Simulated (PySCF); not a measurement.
Static response to an electric field

2,6-lutidine, C7H9N.
SMILES with atom numbers: `[CH3:1][c:2]1[cH:3][cH:4][cH:5][c:6]([CH3:7])[n:8]1` (hydrogens: H9, H10, H11 on C1; H12 on C3; H13 on C4; H14 on C5; H15, H16, H17 on C7)

Geometry (GFN2-xTB, Å), atoms numbered from 1 in this order:
```
atom  x, y, z in Å
C1    -2.3162   -1.1473    0.3456
C2    -1.1271   -0.2670    0.1124
C3    -1.2740    1.0939   -0.1408
C4    -0.1375    1.8556   -0.3499
C5     1.1008    1.2397   -0.2986
C6     1.1554   -0.1267   -0.0389
C7     2.4634   -0.8530    0.0296
N8     0.0624   -0.8498    0.1588
H9    -2.9756   -1.1297   -0.5208
H10   -2.8823   -0.7980    1.2077
H11   -1.9844   -2.1659    0.5232
H12   -2.2570    1.5391   -0.1715
H13   -0.2160    2.9150   -0.5499
H14    2.0096    1.8008   -0.4551
H15    2.2850   -1.9028    0.2414
H16    2.9964   -0.7622   -0.9155
H17    3.0903   -0.4298    0.8127
```

Level: wB97X-D/def2-SVPD (PySCF), static field, nuclei fixed, core orbitals frozen in the response. The polarisability tensor in these axes (au):

```
x   109.72   0.58  -2.95
y     0.58  93.07  -6.85
z    -2.95  -6.85  59.04
```

Diagonalise the tensor; give its mean and Δα, where Δα² is half the sum of the squared differences of the eigenvalues.

Principal values 57.57, 94.32 and 109.95 au; mean 87.28 au = 12.93 Å³ = 14.39 × 10⁻⁴⁰ C²·m²/J; Δα = 46.58 au (53 % of the mean).

What is the dipole moment, and where does it point?

(-0.12, 1.57, -0.29) D, 1.60 D in size, pointing from the negative to the positive side. Measured along this direction, the outermost atoms are H11 and H15 at the negative end and H13 at the positive end.

Directions of the eigenvectors, and the extent of the frame along each?

Largest value along (1.00, 0.06, -0.07), where the nuclei span 6.00 Å; middle along (-0.07, 0.98, -0.18), 5.05 Å; least along (0.05, 0.19, 0.98), 1.76 Å. The response follows the extents in order.

What molar refraction does this α imply?

Lorentz–Lorenz: R = (4π/3)N_A α = 2.5225 cm³/(mol·Å³) × 12.93 Å³ = 32.6 cm³/mol, in the limit of long wavelengths.

What depolarisation ratio follows for Rayleigh scattering of linearly polarised light, taking the static tensor?

ρ = 3Δα²/(45ᾱ² + 4Δα²) = 6508.7/(342783 + 8678.3) = 0.0185.

Give the eigenvalues of the traceless quadrupole moment Θ = ½Σq(3rr − r²1), origin at the centre of nuclear charge.

-5.47, -1.07, 6.54 D·Å. The values depend on the origin, since the dipole doesn't vanish. The electronic extent ⟨r²⟩ about the same centre is 966 bohr², a root-mean-square distance of 2.16 Å for the 58 electrons.

Orientational against electronic polarisability at 500 K (dilute gas, rigid molecules)?

In Gaussian units μ²/3kT = 12.43 Å³ against 12.93 Å³, a ratio of 0.96; the Debye molar polarisation (4π/3)N_A(α + μ²/3kT) is 64.0 cm³/mol, leaving out the vibrational part.

Isolated species at its GFN2-xTB geometry, gas phase.

The TDDFT wB97X-D/def2-SVPD run behind this (17 atoms in its input) took 46 s (wall time) on one thread (processor not recorded).
